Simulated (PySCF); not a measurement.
Computed spectra and the visible range. Vertical TDDFT excitations of isolated species (PySCF; the level stands beside each; core orbitals frozen in the response), one conformer each, no solvent.

1. `O=C=PCCCO`
2. `O=[N+]([O-])O`
3. `O=C([SiH2]O[SiH3])C(F)(F)F`
4. `CO/C=P/C(C)=O`
5. `[SiH3]C#C[SiH2]O[SiH3]`
6. `Cc1nn(C)c(C)p1`

Q: For which of them does the calculation put a singlet between 380 and 750 nm?

A: 1.

1. (B3LYP/def2-SVPD on a GFN2-xTB geometry) 446 nm (f 0.001); 263 nm (f 0.006); 234 nm (f 0.013); 220 nm (f 0.012); 205 nm (f 0.018). S1 lies in the visible range (380 to 750 nm), at 446 nm, f = 0.0007; light of that wavelength is blue, and its complementary colour is yellow; a Tamm–Dancoff triplet lies at 511 nm, without intensity as long as spin–orbit coupling is left out.
2. (CAM-B3LYP/def2-SVPD on a GFN2-xTB geometry) 246 nm (f 0.000); 202 nm (f 0.000); 164 nm (f 0.110); 161 nm (f 0.093); 145 nm (f 0.046).
3. (CAM-B3LYP/def2-SVPD on a GFN2-xTB geometry) 363 nm (f 0.001); 191 nm (f 0.019); 188 nm (f 0.007); 180 nm (f 0.001); 167 nm (f 0.007). No computed singlet lies in the visible range (380 to 750 nm); the lowest, at 363 nm, stands 0.15 eV above its violet end (3.26 eV); a Tamm–Dancoff triplet lies at 457 nm, without intensity as long as spin–orbit coupling is left out.
4. (CAM-B3LYP/def2-SVPD on a GFN2-xTB geometry) 368 nm (f 0.001); 287 nm (f 0.240); 245 nm (f 0.005); 222 nm (f 0.000); 210 nm (f 0.008). No computed singlet lies in the visible range (380 to 750 nm); the lowest, at 368 nm, stands 0.11 eV above its violet end (3.26 eV); a Tamm–Dancoff triplet lies at 537 nm, without intensity as long as spin–orbit coupling is left out.
5. (CAM-B3LYP/def2-SVPD on a GFN2-xTB geometry) 223 nm (f 0.000); 211 nm (f 0.003); 209 nm (f 0.001); 175 nm (f 0.004); 168 nm (f 0.021).
6. (CAM-B3LYP/def2-SVPD on a GFN2-xTB geometry) 226 nm (f 0.147); 212 nm (f 0.001); 211 nm (f 0.011); 209 nm (f 0.002); 198 nm (f 0.024).

Wall time of the runs: TDDFT B3LYP/def2-SVPD (14 atoms), 37 s; TDDFT CAM-B3LYP/def2-SVPD (5 runs, 5 to 17 atoms), 6.1 s to 2.1 min each. They ran on one thread of various Arm Neoverse and Intel Xeon processors (where recorded). The times give a sense of scale, and aren't a controlled comparison. Some hosts were shared with other jobs.
